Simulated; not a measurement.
Rf XIV, 91 electrons, occupied as [Rn] 5f5. All-electron calculation, non-relativistic Kohn-Sham, LB94 model potential, spin-polarised, spherical densities, point nucleus; open shells are filled with parallel spins first (spin-orbit coupling, left out, can overturn this in heavy ions); relativity is left out, which matters for an element this heavy. Program: a radial shooting solver on a logarithmic mesh with Libxc functionals.

Unscreened Slater integrals over Kohn-Sham orbitals (eV). They are taken over the spin-up orbitals.

integral,value
"F0(6p,6p)",19.962
"F2(6p,6p)",11.003
"F0(6p,6s)",20.443
"G1(6p,6s)",14.277
"F0(6p,5f)",23.376
"F2(6p,5f)",9.3243
"G2(6p,5f)",3.4693
"G4(6p,5f)",3.0313
"F0(6p,5d)",23.931
"F2(6p,5d)",8.5888
"G1(6p,5d)",2.1879
"G3(6p,5d)",2.2724
"F0(6s,6s)",20.978
"F0(6s,5f)",24.288
"G3(6s,5f)",3.8092
"F0(6s,5d)",24.906
"G2(6s,5d)",2.6797
"F0(5f,5f)",32.733
"F2(5f,5f)",17.001
"F4(5f,5f)",11.473
"F6(5f,5f)",8.5850
"F0(5f,5d)",34.562
"F2(5f,5d)",17.940
"F4(5f,5d)",12.142
"G1(5f,5d)",22.298
"G3(5f,5d)",14.193
"G5(5f,5d)",10.296
"F0(5d,5d)",36.802
"F2(5d,5d)",19.574
"F4(5d,5d)",13.472

Derived for the open shells (J is the average intra-shell exchange parameter used in DFT+U). 5f: F4/F2 = 0.675, F6/F2 = 0.505, J = (286 F2 + 195 F4 + 250 F6)/6435 = 1.437 eV.

Timing: the calculation behind this took 0.32 s of wall time on one thread (processor not recorded).
